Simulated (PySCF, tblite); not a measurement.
Isomers of C7H17OP, one GFN2-xTB conformer each. Single-point energies are computed at PBE0/pcSseg-1 (PySCF, gas phase, no added dispersion term), electronic only.

```tsv
SMILES	GFN2-xTB relative energy (kJ/mol)
CCCC[P@](C)(=O)CC	10.7
CC[C@@H](C)[P@@H](=O)C(C)C	0.0
CC(C)P(C)(=O)C(C)C	0.9
COCP(C)C(C)(C)C	204.2
CCC[P@@](C)(=O)C(C)C	4.9
```

Conformers: `[CH3:1][CH2:2][CH2:3][CH2:4][P@:5]([CH3:6])(=[O:7])[CH2:8][CH3:9]` with C1–C2–C3–C4 180°, C2–C3–C4–P5 174°, C3–C4–P5–C6 72°, C4–P5–C8–C9 179°; `[CH3:1][CH2:2][C@@H:3]([CH3:4])[P@@H:5](=[O:6])[CH:7]([CH3:8])[CH3:9]` with C1–C2–C3–C4 -63°, C2–C3–P5–O6 43°, C3–P5–C7–C8 170°; `[CH3:1][CH:2]([CH3:3])[P:4]([CH3:5])(=[O:6])[CH:7]([CH3:8])[CH3:9]` with C1–C2–P4–C5 56°, C2–P4–C7–C8 -62°; `[CH3:1][O:2][CH2:3][P:4]([CH3:5])[C:6]([CH3:7])([CH3:8])[CH3:9]` with C1–O2–C3–P4 -69°, O2–C3–P4–C5 -60°; `[CH3:1][CH2:2][CH2:3][P@@:4]([CH3:5])(=[O:6])[CH:7]([CH3:8])[CH3:9]` with C1–C2–C3–P4 -173°, C2–C3–P4–C5 -77°, C3–P4–C7–C8 -176°.

What does PBE0/pcSseg-1 give for the same structures?

| SMILES | PBE0/pcSseg-1 E (Eh) | PBE0/pcSseg-1 (kJ/mol) | GFN2-xTB (kJ/mol) | point group |
| --- | --- | --- | --- | --- |
| CCCC[P@](C)(=O)CC | -692.99046 | 0.0 | 10.7 | C1 |
| CCC[P@@](C)(=O)C(C)C | -692.98970 | 2.0 | 4.9 | C1 |
| CC(C)P(C)(=O)C(C)C | -692.98831 | 5.7 | 0.9 | C1 |
| CC[C@@H](C)[P@@H](=O)C(C)C | -692.97149 | 49.8 | 0.0 | C1 |
| COCP(C)C(C)(C)C | -692.92723 | 166.0 | 204.2 | C1 |

GFN2-xTB puts CC[C@@H](C)[P@@H](=O)C(C)C lowest instead; measured from each level's own lowest isomer, the values differ by up to 49.8 kJ/mol (CC[C@@H](C)[P@@H](=O)C(C)C: 0.0 against 49.8). As drawn, the lowest has a P=O bond, which the highest lacks. Neighbours about 10 kJ/mol apart or less (CCCC[P@](C)(=O)CC and CCC[P@@](C)(=O)C(C)C; CCC[P@@](C)(=O)C(C)C and CC(C)P(C)(=O)C(C)C) can change places with a better method, another conformer or zero-point energy.

Which frontier levels, dipoles and rotational constants go with these structures?

```csv
SMILES,"HOMO (eV, PBE0/pcSseg-1)",LUMO (eV),dipole (D),"A, B, C (MHz)"
CCCC[P@](C)(=O)CC,-7.38,0.98,3.81,"3148, 565.8, 554.2"
CCC[P@@](C)(=O)C(C)C,-7.27,1.02,3.82,"2223, 783.0, 715.5"
CC(C)P(C)(=O)C(C)C,-7.25,0.98,3.82,"1851, 1045, 931.3"
CC[C@@H](C)[P@@H](=O)C(C)C,-7.40,1.02,3.72,"2239, 872.4, 774.1"
COCP(C)C(C)(C)C,-6.24,1.13,0.94,"2281, 821.1, 760.9"
```

What happens when harmonic zero-point energies from GFN2-xTB frequencies are added?

```tsv
SMILES	ZPE (kJ/mol)	electronic (kJ/mol)	with ZPE (kJ/mol)
CCCC[P@](C)(=O)CC	596.9	0.0	0.0
CCC[P@@](C)(=O)C(C)C	596.6	2.0	1.7
CC(C)P(C)(=O)C(C)C	596.3	5.7	5.1
CC[C@@H](C)[P@@H](=O)C(C)C	597.1	49.8	50.0
COCP(C)C(C)(C)C	593.4	166.0	162.5
```

The zero-point energies span 3.7 kJ/mol. The order is unchanged.

As an exercise, what shares would exp(−E/RT) give at 1000 K from these electronic energies alone (no entropy, no degeneracies)?

RT = 8.314 kJ/mol: CCCC[P@](C)(=O)CC 43.6 %, CCC[P@@](C)(=O)C(C)C 34.2 %, CC(C)P(C)(=O)C(C)C 22.1 %, CC[C@@H](C)[P@@H](=O)C(C)C 0.1 %, COCP(C)C(C)(C)C under 0.1 %.

Wall-clock times with 26 atoms in the input, where recorded: PBE0/pcSseg-1 NMR shielding in PySCF (5 runs), 57 s to 1.8 min each. They ran on one thread of Arm Neoverse V1 or Intel Xeon Platinum 8259CL (where recorded). Some hosts were shared with other jobs, which can slow a run.
